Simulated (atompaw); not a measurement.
**An all-electron radial function and its pseudo partner (curium)**

Columns: radius, all-electron u(r) and pseudo u(r) of the 6p shell (level -25.98 eV) of curium in the configuration [Xe] 4f14 5d10 5f7 6s2 6p6 6d1 7s2 7p0; PBEsol, scalar-relativistic, PAW (atompaw) scheme, atompaw 4.2.0.5.

```csv
r (bohr),all-electron,pseudo
0.115,-0.2195,0.0198
0.231,0.3125,0.0780
0.346,0.0788,0.1686
0.462,-0.3562,0.2851
0.577,-0.4816,0.4157
0.692,-0.3204,0.5505
0.808,-0.0236,0.6801
0.923,0.2825,0.7927
1.038,0.5388,0.8824
1.154,0.7260,0.9449
1.269,0.8426,0.9774
1.385,0.9014,0.9815
1.500,0.9145,0.9607
1.615,0.8952,0.9201
1.731,0.8535,0.8652
1.846,0.7983,0.8025
1.962,0.7352,0.7360
2.077,0.6697,0.6697
2.192,0.6044,0.6044
2.308,0.5409,0.5409
2.423,0.4816,0.4816
2.538,0.4266,0.4266
2.654,0.3761,0.3761
2.769,0.3308,0.3308
2.885,0.2897,0.2897
3.000,0.2535,0.2535
```

(1) How many radial nodes do the two functions have?

(2) At about which radius was the pseudo-wave matched?

(3) Is the pseudo-wave norm-conserving?

Answers

(1) The all-electron 6p function has n − l − 1 = 4 (the table is too coarse to show those close to the nucleus); the pseudo-wave has 0, since the states of the same l below it are removed with the core.

(2) 2.10 bohr, where the columns begin to agree (steps of 0.12 bohr).

(3) No, it belongs to a PAW set: the norm inside the radius is not constrained, and the difference is carried by the augmentation charge.

Run time: the atompaw run behind this took 10 s of wall time on one thread (processor not recorded).
